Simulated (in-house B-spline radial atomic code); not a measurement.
# Binding energies in U3+

NIST's tabulated ground configuration is [Rn] 5f3; each binding energy is the energy of the ion with one electron taken from that subshell, relaxed, less that of the parent. All numbers are computed (Dirac-Hartree-Fock, average of configuration; Fermi nucleus of rms radius 5.8571 fm) with a radial B-spline atomic code at the basis-set limit, not measured. Energies include first-order Breit, QED and recoil terms.

| subshell | X-ray name | binding energy (eV) | -ε (eV) | relaxation (eV) |
| --- | --- | --- | --- | --- |
| 1s | K | 115622 | 116462.5 | 104.2 |
| 2s | L1 | 21794.4 | 21958.5 | 62.3 |
| 2p1/2 | L2 | 20979 | 21148.7 | 68.1 |
| 2p3/2 | L3 | 17197.2 | 17317.2 | 62.0 |
| 3s | M1 | 5587.6 | 5644.3 | 35.1 |
| 3p1/2 | M2 | 5219.3 | 5276.9 | 36.7 |
| 3p3/2 | M3 | 4340.3 | 4385.0 | 33.4 |
| 3d3/2 | M4 | 3760.3 | 3805.2 | 37.1 |
| 3d5/2 | M5 | 3584.3 | 3625.7 | 36.0 |
| 4p1/2 | N2 | 1312.7 | 1333.8 | 16.2 |
| 4p3/2 | N3 | 1081.6 | 1098.3 | 14.5 |
| 4d3/2 | N4 | 815.5 | 831.4 | 14.8 |
| 4d5/2 | N5 | 773 | 787.8 | 14.2 |
| 5s | O1 | 357.6 | 365.0 | 6.2 |
| 5p1/2 | O2 | 291 | 297.9 | 5.9 |
| 5p3/2 | O3 | 237 | 242.5 | 5.1 |
| 5d3/2 | O4 | 136.3 | 140.7 | 4.3 |
| 5d5/2 | O5 | 128.2 | 132.3 | 4.1 |
| 6s | P1 | 78.87 | 80.24 | 1.15 |
| 6p1/2 | P2 | 57.32 | 58.47 | 0.99 |
| 6p3/2 | P3 | 47.73 | 48.47 | 0.69 |
| 5f | - | 29.71 | 31.30 | 1.72 |

Relaxation = -ε minus the binding energy without Breit, QED and recoil terms.

Emission lines follow as differences of binding energies, with λ = 12398.42 eV·Å / E:

```csv
line,holes,energy (eV),wavelength (Å)
K-L3,1s → 2p3/2,98425.1,0.12597
K-L2,1s → 2p1/2,94643.3,0.131
K-M3,1s → 3p3/2,111282.0,0.11141
L3-M5,2p3/2 → 3d5/2,13612.9,0.91078
L2-M4,2p1/2 → 3d3/2,17218.7,0.72006
L1-M3,2s → 3p3/2,17454.1,0.71034
L3-M1,2p3/2 → 3s,11609.6,1.0679
L2-N4,2p1/2 → 4d3/2,20163.5,0.61489
```

(1) What screening constant σ does Moseley's law, E = (3/4)·13.6057 eV·(Z - σ)², need for K-L3?

Moseley's non-relativistic formula needs a falling, then negative, screening constant for heavy elements, because relativity binds the 1s electron more strongly than the formula allows.

(2) What does it cost to remove both a 1s and a 2p3/2 electron?

(3) What does it cost to remove both a 4d5/2 and a 5d3/2 electron?

(4) What does it cost to remove both a 3s and a 5d3/2 electron?

## Answers

(1) σ = -6.21.

(2) 133270 eV, which is 448.8 eV more than the two single binding energies together.

(3) 931.81 eV, which is 22.56 eV more than the two single binding energies together.

(4) 5747 eV, which is 23.15 eV more than the two single binding energies together.

Time and hardware: 39 timed runs behind this needed 1.6 to 2.4 s of wall time each (median 1.8 s), on one thread (processor not recorded).
